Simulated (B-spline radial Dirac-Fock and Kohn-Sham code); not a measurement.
**Es⁴⁺: non-radiative channels of the 4s vacancy**

System: Es⁴⁺ in the configuration [Rn] 5f9, inside a Watson sphere of charge -4 and radius 1.6 Å (a model of the Madelung potential; inside it an electron's potential energy is raised by 36.0 eV).

Method: independent-particle radiative and Coulomb Auger rates from relativistic LDA hole-state orbitals, with Dirac-Fock energies. Computed with a radial B-spline solver. Kinetic energies are configuration averages from the vacuum level; the two-hole energies are estimated from single-hole states.

```csv
transition,kinetic energy (eV),width (meV),share (%)
N1-N2O4,4.45,714,4.7
N1-N2O5,18.15,2320,15.2
N1-N3O1,60.57,778,5.1
N1-N3O2,142.5,975,6.4
N1-N2O6,153.6,699,4.6
N1-N2O7,155.8,768,5.0
N1-N3O3,234.8,744,4.9
N1-N3O4,357.7,618,4.0
N1-N4O1,367.1,344,2.3
N1-N3O5,372.0,766,5.0
N1-N5O1,430.4,474,3.1
N1-N6N7,711.6,332,2.2
N1-N7N7,729.7,295,1.9
N1-N6O1,836.0,411,2.7
N1-N7O1,852.9,529,3.5
N1-N6O3,1010.0,297,1.9
```

Coster-Kronig rates are the weakest part of this model and often come out 1.5 to 2.5 times too large. The listed channels hold 73 % of the non-radiative rate. Summed by principal shells, of 15.2 eV in all: NNO 79.1 %, NNP 9.6 %, NNN 7.4 %, NOO 3.2 %, NOP 0.6 %.
